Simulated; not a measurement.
Reactions of CH7Cl2GeNSi (`C[N]([SiH2]Cl)[GeH2][Cl]`).

Isolated molecules relaxed with PBE0-D4/def2-TZVP; ΔE leaves out vibrations. CCSD(T)/CBS adds triple-zeta CCSD(T) − MP2 to the extrapolated MP2 energy (def2 sets, frozen cores). This one scheme is used for every species, atoms too. DFT in def2-TZVPP. No spin–orbit coupling; open shells (•) take unrestricted orbitals. Spin–orbit coupling would lower the free atoms: a little for C, Cl, Si; clearly for Ge. def2 core potentials past Kr. For Ge, Se, Sn outer-core shells are correlated without core-valence functions, so the limit isn't a true one: a few kJ/mol of doubt a bond, and 10 to 20 or more in all where bonds break to atoms. Scalar relativity is left out up to krypton. One conformer a species, not always the lowest.

```json
{"reaction": "`C[N]([SiH2]Cl)[GeH2][Cl]` + HCl → `[Cl][GeH2][Cl]` + `CN[SiH2]Cl`", "ωB97X-V (kcal/mol)": "-12.8", "PBE-D4 (kcal/mol)": "-13.2", "CCSD/CBS(def2) (kcal/mol)": "-11.6", "CCSD(T)/CBS(def2) (kcal/mol)": "-10.8"}
{"reaction": "`C[N]([SiH2]Cl)[GeH2][Cl]` → `C[NH][GeH2][Cl]` + `[SiH]Cl`", "ωB97X-V (kcal/mol)": "65.3", "PBE-D4 (kcal/mol)": "60.0", "CCSD/CBS(def2) (kcal/mol)": "63.0", "CCSD(T)/CBS(def2) (kcal/mol)": "63.8"}
{"reaction": "`C[N]([SiH2]Cl)[GeH2][Cl]` + `[CH3][AlH2]` → `[CH3][AlH][SiH2]Cl` + `C[NH][GeH2][Cl]`", "ωB97X-V (kcal/mol)": "15.1", "PBE-D4 (kcal/mol)": "10.6", "CCSD/CBS(def2) (kcal/mol)": "15.7", "CCSD(T)/CBS(def2) (kcal/mol)": "15.9"}
{"reaction": "`C[N]([SiH2]Cl)[GeH2][Cl]` + `N=CS` → `S/C=[N]/[GeH2][Cl]` + `CN[SiH2]Cl`", "ωB97X-V (kcal/mol)": "2.1", "PBE-D4 (kcal/mol)": "1.0", "CCSD/CBS(def2) (kcal/mol)": "2.6", "CCSD(T)/CBS(def2) (kcal/mol)": "2.7"}
{"reaction": "`C[N]([SiH2]Cl)[GeH2][Cl]` + `[SeH][SnH3]` → `C[Se][SnH3]` + `Cl[SiH2][NH][GeH2][Cl]`", "ωB97X-V (kcal/mol)": "-6.1", "PBE-D4 (kcal/mol)": "-6.6", "CCSD/CBS(def2) (kcal/mol)": "-7.0", "CCSD(T)/CBS(def2) (kcal/mol)": "-6.9"}
{"reaction": "`C[N]([SiH2]Cl)[GeH2][Cl]` + `S[SiH2]Cl` → `Cl[SiH2][S][GeH2][Cl]` + `CN[SiH2]Cl`", "ωB97X-V (kcal/mol)": "-8.2", "PBE-D4 (kcal/mol)": "-10.2", "CCSD/CBS(def2) (kcal/mol)": "-7.7", "CCSD(T)/CBS(def2) (kcal/mol)": "-7.8"}
{"reaction": "`C[N]([SiH2]Cl)[GeH2][Cl]` + H₂ → `[Cl][GeH3]` + `CN[SiH2]Cl`", "ωB97X-V (kcal/mol)": "-0.3", "PBE-D4 (kcal/mol)": "0.0", "CCSD/CBS(def2) (kcal/mol)": "0.0", "CCSD(T)/CBS(def2) (kcal/mol)": "1.7"}
{"reaction": "`C[N]([SiH2]Cl)[GeH2][Cl]` → C• + 2 Cl• + Ge• + 7 H• + N• + Si•", "ωB97X-V (kcal/mol)": "1030.1", "PBE-D4 (kcal/mol)": "1028.9", "CCSD/CBS(def2) (kcal/mol)": "1009.5", "CCSD(T)/CBS(def2) (kcal/mol)": "1024.8"}
```

Largest T1 diagnostic: 0.014, for `N=CS`.

Wall times of runs on species here (2 to 13 atoms): PBE-D4/def2-TZVPP single point (17 runs), 0.1 to 14 s each on 2 to 4 threads, plus one NVIDIA H100 GPU for 3 of the runs; wB97X-V/def2-TZVPP single point (17 runs), 0.15 to 22 s each on 2 to 4 threads, plus one NVIDIA H100 GPU for 3 of the runs; CCSD(T)/def2-TZVPP single point (17 runs), 0.1 s to 9.3 min each on 2 to 4 threads, plus one NVIDIA H100 GPU for 3 of the runs; PBE0-D4/def2-TZVP vibrational analysis (13 runs), 0.15 s to 5.8 min each on 2 to 4 threads. They ran on various AMD EPYC, Arm Neoverse and Intel Xeon processors (where recorded). Some hosts and some GPUs were shared with other jobs. The program was a development build.
